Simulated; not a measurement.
Reactions of C$_{5}$H$_{8}$ (`C#CCCC`).

Calculated with an electronic-structure code (gas phase, PBE0-D4/def2-TZVP geometries, no zero-point term in ΔE). CCSD(T)/CBS is the MP2 limit (def2-TZVPP, def2-QZVPP) plus CCSD(T) − MP2 in def2-TZVPP, frozen cores. This one scheme is used for every species. def2 core potentials past Kr. For Hf, Sb outer-core shells are correlated without core-valence functions, which leaves a few kJ/mol of doubt a bond. Each species was taken in one conformer, which may not be the lowest.

| reaction | CCSD/CBS(def2) (kJ/mol) | CCSD(T)/CBS(def2) (kJ/mol) |
| --- | --- | --- |
| `C#CCCC` + `[AlH2][SH]` → `CCC[S][AlH2]` + acetylene | 38 | 35 |
| `C#CCCC` + `C=C=N` → `C=C=NC` + `C#CCC` | 24 | 23 |
| `C#CCCC` + CH₃OH → `C#CCOC` + ethane | 48 | 48 |
| `C#CCCC` + `[NH2][SbH2]` → `CC[NH][SbH2]` + `C#CC` | 26 | 25 |
| `C#CCCC` → `CC=C1CC1` | 19 | 18 |
| `C#CCCC` + `CCS` → `CCCSCC` + acetylene | 25 | 22 |
| `C#CCCC` + `C=CF` → `C#C/C=C/F` + propane | -5 | -6 |
| `C#CCCC` + ethane → `C#CCCCC` + CH₄ | -8 | -10 |
| `C#CCCC` + `C[NH][Hf]([Cl])([O]C)[N](C)C` → `C[O][Hf]([Cl])([N](C)C)[N](C)C` + `C#CCC` | 26 | 23 |
| `C#CCCC` + `[SiH3]S` → `CCS[SiH3]` + `C#CC` | 10 | 8 |

Largest T1 diagnostic: 0.015, for `C=C=N`.

Wall-clock times of runs on species here: CCSD(T)/def2-QZVPP single point (7 runs), 4.8 s to 4.8 min each. They ran on 2 to 4 threads of Arm Neoverse V2 (where recorded), plus one NVIDIA H100 GPU for one of the runs. Some shared hosts and GPUs; development build.
